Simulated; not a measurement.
Reactions of `O[SiH2][InH][F]`.

Calculated with an electronic-structure code (gas phase, PBE0-D4/def2-TZVP geometries, no zero-point term in ΔE). CCSD(T)/CBS is the MP2 limit (def2-TZVPP, def2-QZVPP) plus CCSD(T) − MP2 in def2-TZVPP, frozen cores. This one scheme is used for every species, atoms too. For atomizations the MP2-based limit and the directly extrapolated one differ by several kJ/mol either way, and by 10 to 25 for some Ge, Se and Sn compounds, so smaller differences from it don't rank the levels. DFT in def2-TZVPP. Open shells (•) are unrestricted, without spin–orbit coupling. Spin–orbit coupling would lower the free atoms: a little for F, O, Si; strongly for In. Elements past krypton have def2 core potentials. For In, Se outer-core shells are correlated without core-valence functions, so the limit isn't a true one: a few kJ/mol of doubt a bond, and 10 to 20 or more in all where bonds break to atoms. Scalar relativity is left out up to krypton. One conformer a species, not always the lowest.

| reaction | r2SCAN-D4 (kJ/mol) | HF/CBS(def2) (kJ/mol) | CCSD(T)/CBS(def2) (kJ/mol) |
| --- | --- | --- | --- |
| `O[SiH2][InH][F]` → F• + 4 H• + In• + O• + Si• | 2419 | 1700 | 2434 |
| `O[SiH2][InH][F]` → `[OH][InH][F]` + `[SiH2]` | 356 | 305 | 325 |
| `O[SiH2][InH][F]` + `CC(C)N` → `CC(C)[NH][InH][F]` + `O[SiH3]` | 28 | 9 | 11 |
| `O[SiH2][InH][F]` + `[SiH3]S` → `O[SiH2]S[SiH3]` + `[F][InH2]` | -40 | -58 | -43 |
| `O[SiH2][InH][F]` + H₂ → `[F][InH2]` + `O[SiH3]` | 25 | -30 | 17 |
| `O[SiH2][InH][F]` + NH₃ → `N[SiH2][InH][F]` + H₂O | 48 | 42 | 41 |
| `O[SiH2][InH][F]` + `[NH2][ZnH]` → `O[SiH2][NH][ZnH]` + `[F][InH2]` | -52 | -89 | -57 |
| `O[SiH2][InH][F]` + `O[SiH2]S` → `O[SiH2]O[SiH2]S` + `[F][InH2]` | -91 | -133 | -98 |
| `O[SiH2][InH][F]` + H₂ → `[F][InH][SiH3]` + H₂O | 73 | 45 | 63 |
| `O[SiH2][InH][F]` + `[SiH3][SeH]` → `O[SiH2][Se][SiH3]` + `[F][InH2]` | -38 | -56 | -43 |

Largest T1 diagnostic: 0.017, for `[OH][InH][F]`.

Wall times of runs on species here (2 to 15 atoms): PBE0-D4/def2-TZVPP single point (20 runs), 0.05 to 6 s each on 2 to 4 threads, plus one NVIDIA H100 GPU for one of the runs; PBE0-D4/def2-TZVP vibrational analysis (15 runs), 0.15 s to 5.7 min each on 2 to 4 threads. They ran on various AMD EPYC, Arm Neoverse and Intel Xeon processors (where recorded). Some hosts and some GPUs were shared, and the program was a development build.
